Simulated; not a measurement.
```yaml
crystal:
  periodic: [false, false, false]
  atoms:
    - {symbol: C, position_ang: [-1.955996, 0.499190, -0.251694]}
    - {symbol: O, position_ang: [-0.637988, 0.491102, 0.229287]}
    - {symbol: B, position_ang: [0.285494, -0.397302, -0.264512]}
    - {symbol: N, position_ang: [-0.009401, -1.346264, -1.267194]}
    - {symbol: O, position_ang: [1.557817, -0.365985, 0.237757]}
    - {symbol: C, position_ang: [1.900930, 0.562017, 1.239906]}
    - {symbol: H, position_ang: [-2.506114, 1.278319, 0.277422]}
    - {symbol: H, position_ang: [-2.457337, -0.459054, -0.071510]}
    - {symbol: H, position_ang: [-1.992797, 0.720315, -1.324924]}
    - {symbol: H, position_ang: [0.693629, -1.978926, -1.602079]}
    - {symbol: H, position_ang: [-0.906258, -1.451863, -1.700762]}
    - {symbol: H, position_ang: [1.763173, 1.592104, 0.897931]}
    - {symbol: H, position_ang: [1.299698, 0.419118, 2.142715]}
    - {symbol: H, position_ang: [2.952350, 0.408032, 1.486256]}
basis:
  gaussian: {orbitals: 6-31G, point_charges: [{charge: -1.00, position_ang: [6.348, 0.704, -0.471]}]}
total_charge: 1
magnetization: {spin_polarized: true, initial_magnetization: 2}
hamiltonian: {xc: {name: rPW86-PBE}, dispersion: d4}
output: {forces: true}
```

```sh
$ dft run in.yaml --threads 8 --pin off --events-out ev --progress --plain --max-ram 18278MiB
```

How does the program answer? (Estimate.)

The calculation gave: The program refused the input.
```
Error: a molecule whose nuclei and cores have a total charge of 48 cannot have a net charge of 1 together with 2 unpaired electrons
```
